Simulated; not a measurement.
A set of 12 reactions (ligand exchange), with CCSD(T)/CBS values in kJ/mol:

```csv
reaction,ΔE
`N[SiH2]C[SiH](N)Cl` + `C=N` → `C=N[SiH](N)Cl` + `C[SiH2]N`,-22.8
`S[Si]Br` + HCl → `S[Si]Cl` + HBr,2.5
`[CH3][Ge]([NH2])([OH])[F]` + HCl → `[CH3][Ge]([OH])([F])[Cl]` + NH₃,-62.1
`[NH2][AlH][AlH2]` + `O[SiH2][SiH3]` → `[NH2][AlH][O][SiH2][SiH3]` + `[AlH3]`,-161.6
`BB1OC1F` + `Cl[SiH]1N[SiH2]1` → `BN1[SiH2][SiH]1Cl` + `FC1BO1`,-117.6
`[NH2][SbH2]` + `N[SiH](O)F` → `N[SiH](F)[O][SbH2]` + NH₃,-37.3
`[NH2][GeH2][SiH2]Cl` + H–F → `[NH2][GeH2][SiH2]F` + HCl,-26.4
`B[SiH](N)F` + PH₃ → `B[SiH](N)P` + H–F,117.9
`NC[SiH2]S[SiH3]` + CH₃OH → `CO[SiH2]CN` + `[SiH3]S`,-25.1
`C[S][Mg][Cl]` + H₂S → `C[S][Mg][SH]` + HCl,66.4
`[F][SnH2][SH]` + PH₃ → `[PH2][SnH2][SH]` + H–F,17.1
`[NH2][GeH2][SiH2]Cl` + `N[SiH](N)F` → `[NH2][GeH2][NH][SiH](N)F` + `[SiH3]Cl`,-23.6
```

Gas-phase electronic energies from the program, PBE0-D4/def2-TZVP geometries. CCSD(T)/CBS adds triple-zeta CCSD(T) − MP2 to the extrapolated MP2 energy (def2 sets, frozen cores). This one scheme is used for every species. Functionals use def2-TZVPP. B3LYP here is the variant with VWN-RPA as its local correlation; programs differ in this. def2 core potentials past Kr. For Br, Ge, Mg, Sb, Sn outer-core shells are correlated without core-valence functions, which leaves a few kJ/mol of doubt a bond. Scalar relativity is left out up to krypton. One conformer a species, not always the lowest.

**Question.** Give the mean, mean absolute and largest difference (level minus CCSD(T)/CBS, kJ/mol) for: PBE0-D4, ωB97M-V, r2SCAN, PBE0, B3LYP, HF/def2-TZVPP, MP2/def2-TZVPP, SCS-MP2/def2-TZVPP, CCSD/def2-TZVPP, HF/def2-QZVPP, SCS-MP2/def2-QZVPP, HF/CBS(def2), MP2/CBS(def2), CCSD/CBS(def2). (Estimate.)

**Answer.** The program gave:
| level | mean | mean absolute | largest |
| --- | --- | --- | --- |
| PBE0-D4 | 1.7 | 8.2 | -25.5 |
| ωB97M-V | -0.4 | 3.6 | 9.5 |
| r2SCAN | 0.6 | 5.6 | 11.7 |
| PBE0 | 2.8 | 7.9 | 21.1 |
| B3LYP | 1.4 | 9.4 | 21.2 |
| HF/def2-TZVPP | 2.6 | 18.5 | 84.1 |
| MP2/def2-TZVPP | -3.1 | 4.0 | -11.4 |
| SCS-MP2/def2-TZVPP | -1.7 | 6.3 | 18.2 |
| CCSD/def2-TZVPP | 0.4 | 4.3 | 18.1 |
| HF/def2-QZVPP | 2.3 | 19.4 | 85.9 |
| SCS-MP2/def2-QZVPP | -1.5 | 5.7 | 16.8 |
| HF/CBS(def2) | 2.2 | 19.6 | 86.2 |
| MP2/CBS(def2) | -2.6 | 4.6 | -12.1 |
| CCSD/CBS(def2) | 0.9 | 3.0 | 14.2 |

The largest T1 diagnostic in the set is 0.016, for `BB1OC1F` (customary mark 0.02).

CCSD(T)/CBS is a level of theory with its own doubt, and the functionals carry their triple-zeta basis error, so these figures describe this set and don't rank the functionals.

Wall-clock times of runs on species here (2 to 15 atoms): PBE0-D4/def2-TZVPP single point (40 runs), 0.15 to 12 s each on 2 to 4 threads, plus one NVIDIA H100 GPU for 3 of the runs; wB97M-V/def2-TZVPP single point (40 runs), 0.55 to 29 s each on 2 to 4 threads, plus one NVIDIA H100 GPU for 3 of the runs; MP2/def2-QZVPP single point (26 runs), 4.7 to 52 s each on 2 to 4 threads, plus one NVIDIA H100 GPU for 4 of the runs; PBE0-D4/def2-TZVP vibrational analysis (31 runs), 1.2 s to 3.5 min each on 2 to 4 threads, plus one NVIDIA H100 GPU for one of the runs. They ran on various AMD EPYC, Arm Neoverse and Intel Xeon processors (where recorded). Some hosts and some GPUs were shared, and the program was a development build.
